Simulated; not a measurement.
`C[N](C)[Zn][Cl]` + H₂S → `[SH][Zn][Cl]` + `CNC`  (ligand exchange at a Zn–N bond)

Calculated with an electronic-structure code (gas phase, PBE0-D4/def2-TZVP geometries, no zero-point term in ΔE). CCSD(T)/CBS adds triple-zeta CCSD(T) − MP2 to the extrapolated MP2 energy (def2 sets, frozen cores). This one scheme is used for every species. Scalar relativity is left out up to krypton. Each species was taken in one conformer, which may not be the lowest.

| species | CCSD(T)/CBS(def2) energy (Eh) |
| --- | --- |
| `C[N](C)[Zn][Cl]` | -2372.62212 |
| H₂S | -398.97279 |
| `[SH][Zn][Cl]` | -2636.62673 |
| `CNC` | -135.00321 |

Task: Work out ΔE.

Result: ΔE = (-2636.62673) + (-135.00321) − (-2372.62212) − (-398.97279) = -0.03503 Eh = -92.0 kJ/mol.

Largest T1 diagnostic among the species: 0.014.

From BLYP to BHLYP (50 % exact exchange), in def2-TZVPP and without D4, ΔE moves by −10.9 kJ/mol. Leaving LDA and LC-ωPBE aside and taking each functional with its dispersion term where it has one, the values, not all of them listed here, spread over 14.3 kJ/mol, from r2SCAN0-D4 to BLYP-D4. LDA lies +9.8 kJ/mol from PBE without D4. In def2-TZVPP, CCSD(T) changes the Hartree–Fock value by +26.6 kJ/mol (the triples alone add +2.9 kJ/mol) and MP2 changes it by +28.5 kJ/mol.

Wall times of runs on species here (3 to 11 atoms): BLYP-D4/def2-TZVPP single point (4 runs), 0.2 to 1.6 s each; PBE0-D4/def2-TZVP vibrational analysis (4 runs), 2.9 s to 1.9 min each. They ran on 2 to 8 threads of Arm Neoverse V2 (where recorded). Some hosts were shared, and the program was a development build.
